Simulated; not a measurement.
C2H7BSi, SMILES `[SiH3]B1CC1`, relaxed with RKS PBE0-D4/def2-TZVP from a PBE-D4/def2-SVP geometry. The force threshold is 0.005 eV/Å; the program also tests the step.

The species carries charge 0 and has multiplicity 1.

Start:

```xyz
11

Si   -0.010   -0.397   -1.924
B    -0.001   -0.052    0.032
C     0.151   -0.484    1.509
C    -0.136    0.984    1.176
H     1.084    0.429   -2.554
H     0.196   -1.830   -2.337
H    -1.320    0.072   -2.508
H     1.151   -0.758    1.891
H    -0.651   -1.085    1.975
H     0.670    1.726    1.322
H    -1.132    1.396    1.417
```

```csv
step,energy (eV),largest force (eV/Å),largest move (Å)
1,-10734.5671,0.585,0.000
2,-10734.6021,0.204,0.028
3,-10734.6054,0.018,0.010
4,-10734.6055,0.005,0.003
5,-10734.6055,0.007,0.003
6,-10734.6055,0.008,0.006
7,-10734.6055,0.004,0.003
```

End:

```xyz
11

Si   -0.010   -0.388   -1.919
B     0.002   -0.042    0.033
C     0.152   -0.482    1.492
C    -0.137    0.978    1.170
H     1.081    0.411   -2.546
H     0.183   -1.814   -2.297
H    -1.306    0.074   -2.493
H     1.137   -0.740    1.870
H    -0.637   -1.073    1.951
H     0.655    1.705    1.329
H    -1.121    1.372    1.410
```

Run time 34 s (2 threads of an Arm Neoverse V1 on a shared host); peak host memory 0.37 GiB.
